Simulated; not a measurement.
Fl I, 114 electrons, occupied as [Rn] 5f14 6d10 7s2 7p2 (a chosen configuration; the ground configuration is not known).

Calculated with a radial shooting solver on a logarithmic mesh with Libxc functionals: Dirac Kohn-Sham, PBE, spin-unpolarised, spherical densities, finite nucleus; open shells fill j = l - 1/2 first; Fermi nuclear charge, rms radius 6.1 fm (estimated from 0.836 A^(1/3) + 0.57 fm).

Energy parts (hartree):
| part | energy |
|---|---|
| total | -49746.2358 |
| kinetic | 72518.4703 |
| electron-nucleus | -139159.9411 |
| Hartree | 17624.9127 |
| exchange-correlation | -729.6777 |

Orbitals (lengths in bohr, moments of r in powers of bohr; r(max) is where P^2 peaks):
orbital  occ.  eigenvalue (hartree)       <r>    r(max)      <r^2>  small-component weight
1s1/2       2             -7383.571  0.009488  0.005021  0.0001322                2.15e-01
2s1/2       2             -1513.395   0.03887   0.03342   0.001869                5.35e-02
2p1/2       2             -1478.439   0.02992   0.02144   0.001187                5.44e-02
2p3/2       4             -1036.961   0.04369   0.03385   0.002335                4.04e-02
3s1/2       2             -407.1045    0.1034   0.09661    0.01242                1.88e-02
3p1/2       2             -389.1646   0.09524   0.08752    0.01077                1.90e-02
3p3/2       4             -282.1097    0.1198    0.1115    0.01675                1.48e-02
3d3/2       4             -253.2047    0.1020   0.08411    0.01222                1.47e-02
3d5/2       6             -235.3505    0.1085   0.08990    0.01373                1.39e-02
4s1/2       2             -117.2509    0.2219    0.2142    0.05586                7.37e-03
4p1/2       2             -108.2772    0.2170    0.2081    0.05390                7.32e-03
4p3/2       4             -77.60356    0.2615    0.2518    0.07780                5.71e-03
4d3/2       4             -63.48909    0.2527    0.2377    0.07358                5.48e-03
4d5/2       6             -58.63647    0.2643    0.2488    0.08029                5.15e-03
4f5/2       6             -40.13985    0.2434    0.2028    0.06831                4.80e-03
4f7/2       8             -38.70394    0.2488    0.2075    0.07124                4.66e-03
5s1/2       2             -30.89254    0.4379    0.4259     0.2148                2.82e-03
5p1/2       2             -26.81513    0.4437    0.4287     0.2215                2.72e-03
5p3/2       4             -17.92762    0.5302    0.5100     0.3156                2.06e-03
5d3/2       4             -11.94834    0.5584    0.5255     0.3532                1.82e-03
5d5/2       6             -10.70617    0.5836    0.5480     0.3857                1.69e-03
5f5/2       6              -3.61531    0.6666    0.5840     0.5151                1.26e-03
5f7/2       8              -3.34448    0.6824    0.5960     0.5399                1.21e-03
6s1/2       2              -5.80421    0.8862    0.8380     0.8746                8.64e-04
6p1/2       2              -4.29264    0.9400    0.8756     0.9881                7.69e-04
6p3/2       4              -2.36242     1.168     1.067      1.526                5.08e-04
6d3/2       4              -0.62641     1.497     1.258      2.578                3.08e-04
6d5/2       6              -0.46990     1.618     1.335      3.030                2.64e-04
7s1/2       2              -0.48465     2.213     1.907      5.540                1.38e-04
7p1/2       2              -0.18080     2.821     2.250      9.252                8.13e-05
7p3/2       0              -0.05164     4.419     3.280      23.29                2.91e-05

The highest occupied level is 7p1/2 at -4.920 eV. The density falls to 0.001 e/bohr^3 at r = 4.46 bohr.

The calculation behind this took 0.29 s of wall time on one thread (processor not recorded).
